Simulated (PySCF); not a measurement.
Compound: C3H10BN.
Bonds: B1–N2, N2–C3, C3–C4, C3–C5. Hydrogens: H6, H7 on B1; H8 on N2; H9 on C3; H10, H11, H12 on C4; H13, H14, H15 on C5.

Computed by this run: PySCF 2.14.0, PBE0-D3(BJ)/def2-SVP geometry optimisation, gas phase; density fitting, grid level 1; the optimiser is geomeTRIC in internal coordinates, started from a GFN2-xTB structure with every atom displaced at random (about 0.01 Å).

Step 1: E = -5431.0743 eV
```
atom  x, y, z in Å  |  force x, y, z in eV/Å
B1      2.2689   -0.1218   -0.2468    0.318  -0.292   0.133
N2      0.9262   -0.2728   -0.5397   -0.206   0.142  -0.141
C3     -0.1975    0.0322    0.3275   -0.085   0.026   0.009
C4     -0.8897    1.3164   -0.1136    0.254   0.184  -0.020
C5     -1.1794   -1.1298    0.3944    0.052  -0.070  -0.031
H6      2.5859    0.1931    0.8837    0.002   0.059  -0.115
H7      3.0950   -0.3798   -1.1004   -0.088   0.110   0.064
H8      0.6478   -0.5163   -1.4869    0.006  -0.042   0.042
H9      0.2303    0.1958    1.3298   -0.002  -0.015   0.003
H10    -1.6966    1.5889    0.5798   -0.060   0.030   0.043
H11    -1.3328    1.2001   -1.1161    0.003   0.005  -0.025
H12    -0.1607    2.1487   -0.1537   -0.196  -0.145   0.005
H13    -1.6290   -1.3185   -0.5967    0.023  -0.013   0.040
H14    -2.0003   -0.9132    1.0932   -0.015   0.018   0.010
H15    -0.6784   -2.0515    0.7260   -0.006   0.003  -0.017
```

Step 2: E = -5431.0815 eV
```
atom  x, y, z in Å  |  force x, y, z in eV/Å
B1      2.2826   -0.1563   -0.2403    0.002   0.060   0.015
N2      0.9279   -0.2667   -0.5206   -0.044   0.093  -0.116
C3     -0.2056    0.0419    0.3342    0.051  -0.005   0.061
C4     -0.8981    1.3265   -0.1124    0.048  -0.009  -0.003
C5     -1.1760   -1.1309    0.3895   -0.005  -0.002   0.025
H6      2.6403    0.1945    0.8635   -0.044  -0.038   0.006
H7      3.0807   -0.3937   -1.1194   -0.015  -0.039   0.018
H8      0.6459   -0.5185   -1.4640    0.019  -0.039  -0.007
H9      0.2095    0.2035    1.3422    0.005   0.007   0.012
H10    -1.7191    1.5928    0.5709    0.001  -0.013  -0.006
H11    -1.3264    1.2106   -1.1221    0.001   0.000  -0.004
H12    -0.1841    2.1634   -0.1410   -0.018  -0.017   0.008
H13    -1.6111   -1.3267   -0.6051    0.003  -0.005  -0.003
H14    -2.0075   -0.9211    1.0788   -0.009  -0.001  -0.004
H15    -0.6694   -2.0474    0.7264    0.006   0.010  -0.001
```

Question: Estimate the geometry and energy of step 3. (The exact step hangs on the optimiser's Hessian estimate; all steps are aligned on step 2, rigid shifts and turns removed.)

Answer: E = -5431.0840 eV, largest force 0.145 eV/Å
```
atom  x, y, z in Å  |  force x, y, z in eV/Å
B1      2.2710   -0.1605   -0.2366   -0.036   0.012  -0.054
N2      0.9214   -0.2622   -0.5455    0.088   0.106   0.046
C3     -0.1999    0.0461    0.3250   -0.041  -0.040  -0.026
C4     -0.8978    1.3301   -0.1123   -0.051  -0.054   0.008
C5     -1.1664   -1.1296    0.3922   -0.029   0.017   0.034
H6      2.5938    0.1814    0.8792    0.001  -0.019   0.018
H7      3.0893   -0.4027   -1.0933    0.012  -0.032  -0.008
H8      0.6439   -0.5190   -1.4888   -0.009  -0.009   0.022
H9      0.2272    0.2062    1.3286    0.016   0.006  -0.022
H10    -1.7135    1.5924    0.5796    0.008  -0.011  -0.018
H11    -1.3356    1.2154   -1.1183    0.002   0.000   0.004
H12    -0.1889    2.1684   -0.1458    0.039   0.030   0.008
H13    -1.6116   -1.3282   -0.5971   -0.003  -0.003  -0.010
H14    -1.9913   -0.9225    1.0907   -0.003  -0.006  -0.006
H15    -0.6519   -2.0435    0.7230    0.006   0.004   0.005
```

The energy changes by -0.0025 eV. The first-order estimate −F·Δx gives -0.0063 eV and the mean of the old and new forces, exact on a quadratic surface, -0.0026 eV. The step makes an angle of 69° with the force vector and moves no atom by more than 0.051 Å.

What follows is the cost of the whole optimisation. On Arm Neoverse V1, one thread, shared host with 32 logical CPUs at a one-minute load of 46, this took 49 s of wall time and 0.51 GiB of memory at its peak.
